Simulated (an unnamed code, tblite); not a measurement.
Spin states of Mn(dme)(tfac)2 (C₁₄H₁₈F₆MnO₆), formally d⁵, each relaxed with PBE-D4/def2-SVP in the unnamed code. Electronic energies in the gas phase.

The xTB rows come from tblite. Correlated methods freeze 31 core orbitals; core or outer-core shells of Mn are correlated, in sets that lack core-valence functions. The rows differ in basis, and correlated rows in double-zeta sets carry the largest basis error. Single mean-field runs in def2-TZVP are fitted with def2-universal-jkfit.

Doublet geometry:

| atom | x (Å) | y (Å) | z (Å) |
| --- | --- | --- | --- |
| Mn1 | 0.1326 | -0.0102 | -0.0513 |
| O2 | 2.1521 | 0.1284 | 0.4482 |
| C3 | 2.8279 | -1.0251 | 0.9579 |
| C4 | 2.7917 | 0.8103 | -0.6461 |
| C5 | 2.2665 | 0.2509 | -1.9625 |
| O6 | 0.8336 | 0.3420 | -1.9906 |
| C7 | 0.2759 | 1.4635 | -2.6966 |
| H8 | 3.8202 | -0.7259 | 1.3571 |
| H9 | 2.9370 | -1.8140 | 0.1855 |
| H10 | 2.1890 | -1.4160 | 1.7693 |
| H11 | 2.5204 | 1.8783 | -0.5301 |
| H12 | 3.8956 | 0.7033 | -0.5722 |
| H13 | 2.7053 | 0.7891 | -2.8297 |
| H14 | 2.5101 | -0.8275 | -2.0570 |
| H15 | 0.6274 | 1.4444 | -3.7494 |
| H16 | 0.5347 | 2.4222 | -2.2037 |
| H17 | -0.8199 | 1.3288 | -2.6559 |
| O18 | -0.3520 | -0.4000 | 1.7141 |
| C19 | -0.7369 | 0.4724 | 2.5940 |
| C20 | -1.2165 | -0.1150 | 3.8971 |
| C21 | -0.6924 | 1.8721 | 2.4055 |
| C22 | -0.2333 | 2.4732 | 1.2251 |
| C23 | -0.0131 | 3.9754 | 1.1421 |
| F24 | 1.3194 | 4.2520 | 1.0314 |
| F25 | -0.4741 | 4.6379 | 2.2248 |
| F26 | -0.6079 | 4.5033 | 0.0466 |
| O27 | 0.1132 | 1.8636 | 0.1412 |
| H28 | -0.4850 | -0.8606 | 4.2710 |
| H29 | -2.1706 | -0.6607 | 3.7342 |
| H30 | -1.3803 | 0.6575 | 4.6709 |
| H31 | -0.9815 | 2.5236 | 3.2394 |
| O32 | 0.3991 | -1.8594 | -0.3452 |
| C33 | -0.5072 | -2.7049 | -0.7162 |
| C34 | -0.0520 | -4.1382 | -0.8373 |
| C35 | -1.8362 | -2.3373 | -1.0287 |
| C36 | -2.2903 | -1.0119 | -1.0124 |
| C37 | -3.6875 | -0.6669 | -1.5118 |
| F38 | -4.4152 | -0.0439 | -0.5578 |
| F39 | -4.3829 | -1.7578 | -1.9092 |
| F40 | -3.6157 | 0.1789 | -2.5743 |
| O41 | -1.6237 | 0.0430 | -0.6680 |
| H42 | 0.3726 | -4.4846 | 0.1284 |
| H43 | 0.7599 | -4.2218 | -1.5911 |
| H44 | -0.8750 | -4.8163 | -1.1292 |
| H45 | -2.5351 | -3.1161 | -1.3575 |

Sextet geometry:

```csv
atom,x (Å),y (Å),z (Å)
Mn1,-0.0492,-0.5154,0.0511
O2,0.3583,-2.7191,0.4960
C3,-0.3966,-3.7585,-0.1259
C4,1.7812,-2.9096,0.4896
C5,2.3672,-2.4459,-0.8406
O6,1.9049,-1.1263,-1.1290
C7,2.9056,-0.1034,-1.1531
H8,-0.3275,-4.6937,0.4725
H9,-0.0529,-3.9610,-1.1642
H10,-1.4416,-3.4052,-0.1755
H11,2.1657,-2.2797,1.3151
H12,2.0302,-3.9761,0.6886
H13,3.4773,-2.4844,-0.7960
H14,2.0441,-3.1094,-1.6741
H15,3.6725,-0.3293,-1.9262
H16,3.3824,0.0201,-0.1580
H17,2.3806,0.8336,-1.4158
O18,-1.3867,0.5155,1.3103
C19,-1.0793,1.5125,2.0350
C20,-2.1617,2.5374,2.2874
C21,0.2249,1.7381,2.5787
C22,1.3190,0.9118,2.3050
C23,2.6763,1.2256,2.9591
F24,3.0926,0.1728,3.7007
F25,2.6536,2.3115,3.7615
F26,3.6202,1.4425,2.0063
O27,1.3606,-0.1177,1.5490
H28,-3.1454,2.0357,2.3613
H29,-2.1987,3.2128,1.4056
H30,-1.9738,3.1538,3.1865
H31,0.3810,2.6075,3.2288
O32,-1.6081,-1.1505,-1.1751
C33,-2.4211,-0.3727,-1.7756
C34,-3.7512,-0.9731,-2.1757
C35,-2.1697,0.9980,-2.0678
C36,-0.9863,1.6722,-1.7223
C37,-0.8973,3.1855,-2.0037
F38,-0.9874,3.8700,-0.8317
F39,-1.8790,3.6426,-2.8143
F40,0.2851,3.5015,-2.5672
O41,0.0460,1.2086,-1.1436
H42,-4.3250,-1.2154,-1.2562
H43,-3.5795,-1.9315,-2.7058
H44,-4.3595,-0.3020,-2.8095
H45,-2.9516,1.5702,-2.5814
```

Run but left out: HF/STO-3G, HF/def2-SVP, r2SCAN-D4/def2-TZVP, r2SCAN0-D4/def2-TZVP, MP2/def2-SVP (doublet: ⟨S²⟩ 1.07 to 3.00, where a pure state has 0.75).

The quartet was relaxed too but is left out (at the level of its geometry, ⟨S²⟩ 4.08, where a pure state has 3.75).

**Question.** Estimate which spin state lies lowest at each of these levels, and by how much: GFN1-xTB; GFN2-xTB; LDA (SPW92)/def2-TZVP; PBE-D4/def2-TZVP; B97M-V/def2-TZVP; PBE0-D4/def2-TZVP; RPA@PBE/def2-SVP.

**Answer.** 
```tsv
level	sextet − doublet (kcal/mol)	lowest of these	remarks
GFN1-xTB	67.5	doublet	–
GFN2-xTB	59.8	doublet	–
LDA (SPW92)/def2-TZVP	13.5	doublet	spin-contaminated (⟨S²⟩ 0.87) (doublet)
PBE-D4/def2-TZVP	-6.8	sextet	spin-contaminated (⟨S²⟩ 0.90) (doublet)
B97M-V/def2-TZVP	-23.8	sextet	spin-contaminated (⟨S²⟩ 0.91) (doublet)
PBE0-D4/def2-TZVP	-44.1	sextet	spin-contaminated (⟨S²⟩ 0.95) (doublet)
RPA@PBE/def2-SVP	-36.7	sextet	spin-contaminated (⟨S²⟩ 0.89) (doublet)
```

Change of the sextet − doublet gap on mixing in exact exchange, in kcal/mol: PBE to PBE0 (25 % exact exchange) -37.3. The xTB methods have no term that favours high spin, so they put low spin too low.

| state | donor atoms | mean metal–ligand distance (Å) | range (Å) | Mulliken spin on the metal (PBE0) |
| --- | --- | --- | --- | --- |
| doublet | 6 | 1.948 | 1.86–2.09 | 1.27 |
| sextet | 6 | 2.172 | 2.08–2.36 | 4.90 |

⟨S²⟩ at PBE0-D4/def2-TZVP: doublet 0.95 (pure 0.75).

Run times: 16 timed runs behind this (inputs of 45 atoms) needed 1 to 2 threads of AMD EPYC 7R13, plus one NVIDIA H100 GPU for 12 of the runs. Among them: PBE-D4/def2-TZVP single point in the unnamed code (2 runs), 11 to 13 s each on one NVIDIA H100 GPU, with 2 threads; PBE0-D4/def2-TZVP single point in the unnamed code (2 runs), 17 to 22 s each on one NVIDIA H100 GPU, with 2 threads; B97M-V/def2-TZVP single point in the unnamed code (2 runs), 20 to 23 s each on one NVIDIA H100 GPU, with 2 threads; PBE-D4/def2-SVP relaxation in the unnamed code (2 runs), 2 min each on one NVIDIA H100 GPU, with 2 threads. The times give a sense of scale, and aren't a controlled comparison. The hosts and some GPUs were shared with other jobs. The unnamed code was a development build.
